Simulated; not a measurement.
The numbers below are computed, except where a source is named.
Polarisability of the rutherfordium ion Rf4+, [Rn] 5f14, at imaginary frequency. Level of theory: scalar-relativistic Kohn-Sham, LDA (Slater exchange, Perdew-Wang correlation), spin-polarised, spherical densities, finite nucleus; Fermi nuclear charge, rms radius 5.95 fm (estimated from 0.836 A^(1/3) + 0.57 fm) (a radial shooting solver on a logarithmic mesh with Libxc functionals). Response by self-consistent Sternheimer equations with the Hartree and adiabatic LDA kernel, the relativistic mass of each level held fixed and spin-orbit coupling left out.

| w (hartree) | alpha1(iw) (bohr^3) | alpha2(iw) (bohr^5) |
|---|---|---|
| 0.00266 | 4.530 | 7.412 |
| 0.0143 | 4.530 | 7.411 |
| 0.0360 | 4.528 | 7.409 |
| 0.0697 | 4.521 | 7.404 |
| 0.118 | 4.502 | 7.389 |
| 0.186 | 4.462 | 7.356 |
| 0.280 | 4.379 | 7.287 |
| 0.413 | 4.222 | 7.148 |
| 0.605 | 3.943 | 6.876 |
| 0.892 | 3.486 | 6.367 |
| 1.35 | 2.819 | 5.477 |
| 2.12 | 1.991 | 4.114 |
| 3.59 | 1.157 | 2.455 |
| 6.94 | 0.4907 | 1.016 |
| 17.5 | 0.1156 | 0.2213 |

Static values: alpha1 = 4.530 bohr^3 (0.6713 angstrom^3; uncoupled 9.393), alpha2 = 7.412 bohr^5, alpha3 = 44.79 bohr^7. C6 = 29.06, C8 = 269.1, triple-dipole C9 = 91.66 atomic units. One-pole (London) frequency 4 C6 / (3 alpha1^2) = 1.888 hartree, against 2.078 for minus the highest occupied eigenvalue.

Cost: the run behind this needed 2.2 s (wall time) on one thread (processor not recorded).
